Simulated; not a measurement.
The same path of CH₆BFO (10 atoms, charge 0, multiplicity 1) was run twice with different band settings. Lost on the way: B1–H2, O8–H10. Made: H2–H10.

These are results of RKS PBE0-D4/6-31G*, not measurements.

Relaxed end points:

```xyz
10
Properties=species:S:1:pos:R:3
B 0.031 -0.079 0.113
H 0.000 -0.710 1.152
C 1.394 0.002 -0.701
H 1.569 -0.967 -1.185
H 1.369 0.752 -1.503
H 2.276 0.190 -0.073
F -1.119 -0.116 -0.610
O -0.070 1.610 0.845
H 0.830 1.969 0.858
H -0.325 1.481 1.771
```

```xyz
10
Properties=species:S:1:pos:R:3
B 0.007 0.789 -0.603
H 0.149 -0.524 2.858
C 1.393 0.101 -0.885
H 1.323 -0.973 -0.669
H 1.652 0.181 -1.948
H 2.228 0.503 -0.302
F -1.052 0.446 -1.337
O -0.229 1.720 0.359
H 0.572 1.932 0.852
H -0.090 -0.043 2.343
```

Common settings: climbing image yes; spring 5.0 eV/Å²; optimiser quadratic models (default); start path through a guess of the saddle point; force threshold 0.03 eV/Å; iteration limit 60; end points relaxed.

| run | movable images |
| --- | --- |
| 1 | 7 |
| 2 | 1 |

(1) What does each run give, and how far can it be trusted?

Results:

(1) Run 1: converged after 20 iterations, highest image 0.949 eV above the first end. Neighbouring images differ by up to 1.3 eV, so the band resolves the path poorly. A vibrational analysis at the climbing image gives one clearly imaginary mode, 1408i cm⁻¹: a first-order saddle point.
Run 2: converged after 32 iterations, highest image 0.949 eV above the first end. Neighbouring images differ by up to 2.1 eV, so the band resolves the path poorly. Another band between the same ends (7 images) ends at a top of the same energy, where a vibrational analysis finds 1 clearly imaginary mode. So few images can step over the top or miss a turn of the path.
The orbitals stay closed-shell, which can raise the energy where a bond breaks towards radicals; this wasn't checked here.

Wall times: PBE0-D4/6-31G* relaxation (2 runs, 10 atoms), 29 to 60 s each; PBE0-D4/6-31G* vibrational analysis, 1.8 min; PBE0-D4/6-31G* path search (2 runs, 10 atoms), 85 s to 6 min each. They ran on one thread of Arm Neoverse V1. Launch command: `dft run input.yaml --threads 1 --pin off --max-ram 2048MiB --backend cpu --events-out ev --progress --plain --runs-dir out`. Each time covers all that its run computed. The hosts were shared with other jobs. The program was a development build.
